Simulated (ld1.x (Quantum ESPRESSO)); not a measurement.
**Transferability test, TM semilocal potential for Rn**

Rn (Z = 86), norm-conserving Troullier–Martins (semilocal form), made with ld1.x (Quantum ESPRESSO) 7.5 (BLYP, scalar-relativistic). Core [Xe] 4f14 5d10, reference 6s2 6p6. Waves: 6p (bound): rc 2.05 bohr; 6s (bound): rc 1.35 bohr. Local part: the s channel. Core correction: none.

Energies are relative to the spin-unpolarised reference configuration 6s2 6p6; without spin polarisation the order of configurations can differ from experiment. The frozen-core shift is the all-electron ΔE with the core orbitals held at their reference shape minus the fully relaxed ΔE.

```
valence configuration  charge  ΔE all-electron (eV)  error AE − PS (meV)  frozen-core shift (meV)
              6s2 6p4      +2                31.791                  +26                      +50
              6s2 6p3      +3                61.362                  +92                     +149
            6s2 6p5.5    +0.5                 4.758                 -0.9                     +3.2
              6s2 6p2      +4               100.873                 +235                     +350
```

Problem. What are ΔE and the potential's error for 6s2 6p5?

Solution. ΔE = 11.574 eV all-electron; the error (AE − PS) is +1.9 meV.

Problem. What are ΔE and the potential's error for 6s1 6p6?

Solution. ΔE = 26.590 eV all-electron; the error (AE − PS) is +14 meV.

ld1.x printed “convergence not achieved” for 6 of the counted tests; their residual had stalled under 1e-8, short of the target of 1e-14.

Timing: the calculation behind this took 7.2 s of wall time on one thread (processor not recorded).
